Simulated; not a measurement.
Consider the cleavage of the B–B bond: `BCB(B)F` + `COC(O)S` → `BSC(O)OC` + `BCBF`.

Computed with an electronic-structure code on PBE0-D4/def2-TZVP structures; ΔE is electronic, products minus reactants. CCSD(T)/CBS is the MP2 limit (def2-TZVPP, def2-QZVPP) plus CCSD(T) − MP2 in def2-TZVPP, frozen cores. Functionals use def2-TZVPP. B3LYP here is the variant with VWN-RPA as its local correlation; programs differ in this. One conformer a species, not always the lowest.

```json
{"level": "PBE-D4", "ΔE (kJ/mol)": "-142.6", "difference from CCSD(T)/CBS": "-5.9"}
{"level": "r2SCAN-D4", "ΔE (kJ/mol)": "-142.7", "difference from CCSD(T)/CBS": "-6.0"}
{"level": "PBE0-D4", "ΔE (kJ/mol)": "-138.7", "difference from CCSD(T)/CBS": "-2.0"}
{"level": "B3LYP-D4", "ΔE (kJ/mol)": "-137.1", "difference from CCSD(T)/CBS": "-0.4"}
{"level": "ωB97X-V", "ΔE (kJ/mol)": "-130.9", "difference from CCSD(T)/CBS": "5.8"}
{"level": "ωB97M-V", "ΔE (kJ/mol)": "-136.6", "difference from CCSD(T)/CBS": "0.1"}
{"level": "B2PLYP", "ΔE (kJ/mol)": "-138.3", "difference from CCSD(T)/CBS": "-1.6"}
{"level": "PBE", "ΔE (kJ/mol)": "-140.9", "difference from CCSD(T)/CBS": "-4.2"}
{"level": "r2SCAN", "ΔE (kJ/mol)": "-142.3", "difference from CCSD(T)/CBS": "-5.6"}
{"level": "PBE0", "ΔE (kJ/mol)": "-137.2", "difference from CCSD(T)/CBS": "-0.5"}
{"level": "B3LYP", "ΔE (kJ/mol)": "-134.4", "difference from CCSD(T)/CBS": "2.3"}
{"level": "HF/def2-TZVPP", "ΔE (kJ/mol)": "-121.2", "difference from CCSD(T)/CBS": "15.5"}
{"level": "MP2/def2-TZVPP", "ΔE (kJ/mol)": "-144.9", "difference from CCSD(T)/CBS": "-8.2"}
{"level": "SCS-MP2/def2-TZVPP", "ΔE (kJ/mol)": "-137.9", "difference from CCSD(T)/CBS": "-1.2"}
{"level": "CCSD/def2-TZVPP", "ΔE (kJ/mol)": "-131.3", "difference from CCSD(T)/CBS": "5.4"}
{"level": "CCSD(T)/def2-TZVPP", "ΔE (kJ/mol)": "-136.9", "difference from CCSD(T)/CBS": "-0.2"}
{"level": "HF/def2-QZVPP", "ΔE (kJ/mol)": "-120.9", "difference from CCSD(T)/CBS": "15.8"}
{"level": "MP2/def2-QZVPP", "ΔE (kJ/mol)": "-144.7", "difference from CCSD(T)/CBS": "-8.0"}
{"level": "SCS-MP2/def2-QZVPP", "ΔE (kJ/mol)": "-137.7", "difference from CCSD(T)/CBS": "-1.0"}
{"level": "HF/CBS(def2)", "ΔE (kJ/mol)": "-120.8", "difference from CCSD(T)/CBS": "15.9"}
{"level": "MP2/CBS(def2)", "ΔE (kJ/mol)": "-144.8", "difference from CCSD(T)/CBS": "-8.1"}
{"level": "CCSD/CBS(def2)", "ΔE (kJ/mol)": "-131.1", "difference from CCSD(T)/CBS": "5.6"}
{"level": "CCSD(T)/CBS", "ΔE (kJ/mol)": "-136.7", "difference from CCSD(T)/CBS": "0"}
```

Largest T1 diagnostic among the species: 0.014.

From PBE to PBE0 (25 % exact exchange), in def2-TZVPP and without D4, ΔE moves by +3.8 kJ/mol. In def2-TZVPP, CCSD(T) changes the Hartree–Fock value by −15.7 kJ/mol (the triples alone add −5.6 kJ/mol) and MP2 changes it by −23.7 kJ/mol.

CCSD(T)/CBS has its own doubt, a few kJ/mol and more with outer-core shells, so smaller differences from it don't rank the levels.

Wall-clock times of runs on species here (9 to 13 atoms): PBE-D4/def2-TZVPP single point (4 runs), 1.2 to 6 s each on 2 to 4 threads, plus one NVIDIA H100 GPU for one of the runs; r2SCAN-D4/def2-TZVPP single point (4 runs), 2 to 7 s each on 2 to 4 threads, plus one NVIDIA H100 GPU for one of the runs; wB97X-V/def2-TZVPP single point (4 runs), 3.5 to 13 s each on 2 to 4 threads, plus one NVIDIA H100 GPU for one of the runs; B97M-V/def2-TZVPP single point (2 runs), 8 to 14 s each on 2 threads; PBE0-D4/def2-TZVP relaxation (4 runs), 16 to 91 s each on 2 to 4 threads, plus one NVIDIA H100 GPU for one of the runs; PBE0-D4/def2-TZVP vibrational analysis (2 runs), 83 s to 3.6 min each on 2 threads. They ran on various AMD EPYC, Arm Neoverse and Intel Xeon processors. The hosts and some GPUs were shared, so the times are rough. The program was a development build.
